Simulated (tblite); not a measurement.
Compound: C6H12FGeN.
Numbering: `[CH3:1][CH2:2][C@@H:3]([F:4])[C@H:5]([CH3:6])[GeH2:7][C:8]#[N:9]` (hydrogens: H10, H11, H12 on C1; H13, H14 on C2; H15 on C3; H16 on C5; H17, H18, H19 on C6; H20, H21 on Ge7)

Computed with GFN2-xTB (tblite), gas phase: L-BFGS steps from a force-field or distance-geometry start until the largest atomic force falls under 0.01 eV/Å.

Step 43: E = -775.4439 eV
```
atom  x, y, z in Å  |  force x, y, z in eV/Å
C1      2.8641   -0.0510   -0.5393    0.022   0.013   0.012
C2      1.6668   -0.4548    0.3132    0.029   0.006  -0.012
C3      0.3882    0.1882   -0.1985    0.045  -0.014  -0.018
F4      0.1132   -0.2894   -1.4816   -0.003   0.000  -0.014
C5     -0.8610   -0.0551    0.6371   -0.012   0.033  -0.031
C6     -1.0819   -1.5213    0.9846   -0.011   0.020  -0.016
Ge7    -2.3635    0.6783   -0.4565   -0.080  -0.052   0.008
C8     -1.9844    2.5407   -0.6985   -0.026   0.045  -0.052
N9     -1.7418    3.6525   -0.8286    0.013  -0.024   0.013
H10     2.9540    1.0319   -0.5814    0.009   0.025   0.009
H11     3.7815   -0.4548   -0.1204    0.013  -0.039  -0.012
H12     2.7471   -0.4243   -1.5539   -0.002   0.004   0.014
H13     1.5581   -1.5393    0.2983    0.007  -0.011  -0.014
H14     1.8088   -0.1327    1.3461    0.030  -0.002   0.018
H15     0.5415    1.2692   -0.3281   -0.003   0.003   0.005
H16    -0.7646    0.5325    1.5551   -0.028  -0.017   0.026
H17    -0.3163   -1.8875    1.6644    0.004  -0.005   0.037
H18    -1.0678   -2.1295    0.0831    0.008  -0.001  -0.048
H19    -2.0520   -1.6483    1.4613   -0.032  -0.002   0.036
H20    -3.6871    0.6281    0.2654    0.033   0.006  -0.012
H21    -2.5117    0.0834   -1.8223   -0.018   0.011   0.048
```

Step 44: E = -775.4449 eV
```
atom  x, y, z in Å  |  force x, y, z in eV/Å
C1      2.8657   -0.0513   -0.5420    0.001   0.018   0.023
C2      1.6679   -0.4552    0.3109    0.019  -0.013  -0.007
C3      0.3886    0.1917   -0.1940    0.036   0.006  -0.014
F4      0.1113   -0.2761   -1.4801    0.003  -0.014  -0.025
C5     -0.8627   -0.0531    0.6395    0.007   0.046  -0.035
C6     -1.0830   -1.5192    0.9872   -0.006   0.029  -0.015
Ge7    -2.3669    0.6745   -0.4589   -0.039  -0.047   0.023
C8     -1.9855    2.5368   -0.7010   -0.024   0.028  -0.061
N9     -1.7340    3.6466   -0.8319    0.008  -0.016   0.015
H10     2.9583    1.0316   -0.5759    0.019   0.027   0.008
H11     3.7820   -0.4620   -0.1262   -0.001  -0.031  -0.025
H12     2.7450   -0.4158   -1.5597    0.001   0.000   0.030
H13     1.5542   -1.5385    0.2895    0.017  -0.041  -0.010
H14     1.8142   -0.1412    1.3459    0.023   0.003   0.006
H15     0.5447    1.2722   -0.3174   -0.010   0.032   0.005
H16    -0.7690    0.5366    1.5568   -0.033  -0.026   0.021
H17    -0.3213   -1.8843    1.6720    0.007  -0.005   0.033
H18    -1.0625   -2.1264    0.0852    0.003  -0.011  -0.041
H19    -2.0559   -1.6460    1.4585   -0.032  -0.010   0.033
H20    -3.6896    0.6227    0.2632    0.024   0.008  -0.009
H21    -2.5106    0.0733   -1.8221   -0.022   0.016   0.045
```

Question: Estimate the geometry and energy of step 45. (The exact step hangs on the optimiser's Hessian estimate; all steps are aligned on step 44, rigid shifts and turns removed.)

Answer: E = -775.4457 eV, largest force 0.065 eV/Å
```
atom  x, y, z in Å  |  force x, y, z in eV/Å
C1      2.8671   -0.0513   -0.5440   -0.008   0.018   0.023
C2      1.6693   -0.4561    0.3091    0.002  -0.029   0.002
C3      0.3894    0.1950   -0.1904    0.020   0.027  -0.009
F4      0.1093   -0.2650   -1.4794    0.017  -0.013  -0.011
C5     -0.8641   -0.0506    0.6414    0.020   0.034  -0.026
C6     -1.0840   -1.5171    0.9895   -0.002   0.021  -0.012
Ge7    -2.3705    0.6705   -0.4607    0.009  -0.019   0.031
C8     -1.9873    2.5335   -0.7046   -0.022   0.003  -0.061
N9     -1.7268    3.6412   -0.8346    0.001  -0.011   0.014
H10     2.9626    1.0319   -0.5710    0.026   0.016   0.009
H11     3.7826   -0.4688   -0.1320   -0.016  -0.018  -0.034
H12     2.7432   -0.4084   -1.5644    0.002   0.002   0.046
H13     1.5512   -1.5388    0.2813    0.026  -0.041  -0.004
H14     1.8196   -0.1487    1.3464    0.010  -0.001  -0.023
H15     0.5474    1.2759   -0.3075   -0.015   0.033  -0.001
H16    -0.7735    0.5398    1.5591   -0.033  -0.033   0.006
H17    -0.3252   -1.8816    1.6794   -0.009   0.006   0.008
H18    -1.0573   -2.1238    0.0861   -0.004  -0.003  -0.008
H19    -2.0597   -1.6444    1.4568   -0.007  -0.013   0.014
H20    -3.6917    0.6186    0.2608    0.007   0.006   0.001
H21    -2.5104    0.0650   -1.8216   -0.026   0.014   0.035
```

The energy changes by -0.0008 eV. The first-order estimate −F·Δx gives -0.0012 eV and the mean of the old and new forces, exact on a quadratic surface, -0.0008 eV. The step makes an angle of 79° with the force vector and moves no atom by more than 0.011 Å.

The cost below is that of the whole relaxation. Time: 1.3 s of wall time. Hardware: one thread of an Arm Neoverse V1, no GPU, on a shared host.
